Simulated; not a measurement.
Reactions of ClFGaH₅N₂Si, SMILES `N[SiH](N)[Ga]([F])[Cl]`.

Calculated with an electronic-structure code (gas phase, PBE0-D4/def2-TZVP geometries, no zero-point term in ΔE). CBS: MP2 limit from def2 TZ/QZ plus the TZ coupled-cluster correction, frozen cores. This one scheme is used for every species. DFT in def2-TZVPP. For Ga outer-core shells are correlated without core-valence functions, which leaves a few kJ/mol of doubt a bond. Scalar relativity is left out up to krypton. One conformer a species, not always the lowest.

```
                                                                                 reaction  B2PLYP (eV)  PBE0-D4 (eV)  HF/CBS(def2) (eV)  r2SCAN-D4 (eV)  CCSD(T)/CBS(def2) (eV)
                           `N[SiH](N)[Ga]([F])[Cl]` + H₂S → `N[SiH](N)S` + `[F][GaH][Cl]`        -0.46         -0.41              -0.61           -0.46                   -0.46
                     `N[SiH](N)[Ga]([F])[Cl]` + `NS` → `N[SiH](N)N` + `[F][Ga]([SH])[Cl]`        -2.38         -2.24              -2.59           -2.35                   -2.40
                `N[SiH](N)[Ga]([F])[Cl]` + `COCO` → `O[CH2][Ga]([F])[Cl]` + `CO[SiH](N)N`        -1.03         -0.88              -1.10           -0.97                   -1.05
                    `N[SiH](N)[Ga]([F])[Cl]` + `NCF` → `[F][Ga]([F])[Cl]` + `NC[SiH](N)N`        -0.62         -0.48              -0.75           -0.56                   -0.65
                        `N[SiH](N)[Ga]([F])[Cl]` + H₂S → `[F][Ga]([SH])[Cl]` + `N[SiH2]N`        -0.59         -0.49              -0.79           -0.54                   -0.57
              `N[SiH](N)[Ga]([F])[Cl]` + `O[SiH3]` → `[F][Ga]([SiH3])[Cl]` + `N[SiH](N)O`        -0.37         -0.36              -0.41           -0.37                   -0.38
                     `N[SiH](N)[Ga]([F])[Cl]` + Cl₂ → `[F][Ga]([Cl])[Cl]` + `N[SiH](N)Cl`        -3.78         -3.64              -4.22           -3.77                   -3.75
`N[SiH](N)[Ga]([F])[Cl]` + `C[SiH2]O[SiH3]` → `N[SiH](N)O[SiH3]` + `C[SiH2][Ga]([F])[Cl]`        -0.28         -0.30              -0.30           -0.30                   -0.31
        `N[SiH](N)[Ga]([F])[Cl]` + `CC(C)(C)O` → `N[SiH](N)O` + `C[C](C)(C)[Ga]([F])[Cl]`        -1.40         -1.27              -1.39           -1.33                   -1.47
            `N[SiH](N)[Ga]([F])[Cl]` + `C[SiH2]C` → `C[SiH](N)N` + `C[SiH2][Ga]([F])[Cl]`        -0.07         -0.06              -0.11           -0.06                   -0.08
```

Largest T1 diagnostic: 0.014, for `[F][Ga]([F])[Cl]`.

Wall times of runs on species here (2 to 16 atoms): PBE0-D4/def2-TZVPP single point (27 runs), 0.25 to 15 s each on 2 to 4 threads, plus one NVIDIA H100 GPU for 4 of the runs; r2SCAN-D4/def2-TZVPP single point (27 runs), 0.45 to 14 s each on 2 to 4 threads, plus one NVIDIA H100 GPU for 4 of the runs; PBE0-D4/def2-TZVP relaxation (27 runs), 0.6 s to 3.9 min each on 2 to 4 threads, plus one NVIDIA H100 GPU for 5 of the runs; PBE0-D4/def2-TZVP vibrational analysis (23 runs), 2.9 s to 6.1 min each on 2 to 4 threads, plus one NVIDIA H100 GPU for 3 of the runs. They ran on various AMD EPYC, Arm Neoverse and Intel Xeon processors (where recorded). Some hosts and some GPUs were shared, and the program was a development build.
